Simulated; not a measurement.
The numbers below are computed, except where a source is named.
Kinetic energies: the exact non-interacting value of the Kohn-Sham orbitals and orbital-free approximations, as 100 (|E| - |E exact|)/|E exact|, negative where the magnitude is too small. Species: Cf91+ [He] 2s2 2p3; Th4+ [Rn]; K [Ar] 4s1; Li2+ 1s1; Cn [Rn] 5f14 6d10 7s2. Level of theory: non-relativistic Kohn-Sham, exchange-only B88, spin-polarised, spherical densities, point nucleus (a radial shooting solver on a logarithmic mesh with Libxc functionals). Every spin shell is full or empty, so the densities are truly spherical. Functionals are evaluated on that one density, not self-consistently.

functional,Cf91+,Th4+,K,Li2+,Cn
exact (hartree),15184.4,24357.4,599.148,4.49238,40937.9
Thomas-Fermi,-7.88,-4.43,-6.99,-8.49,-4.13
TF + vW,+58.78,+29.60,+50.50,+91.51,+27.46
TF + vW/9,-0.47,-0.65,-0.60,+2.62,-0.62
APBEK,-0.01,+0.06,+0.24,+1.98,+0.05
revAPBEK,+0.45,+0.19,+0.56,+2.87,+0.17
Thakkar,-0.25,-0.80,-0.15,+2.33,-0.86
DePristo-Kress,-0.47,-0.19,+0.05,+2.74,-0.20
Ernzerhof,+0.77,-0.45,-0.06,+6.49,-0.45

Cost: 5 timed runs behind this needed 0.06 to 0.41 s of wall time each (median 0.16 s), on one thread (processor not recorded).
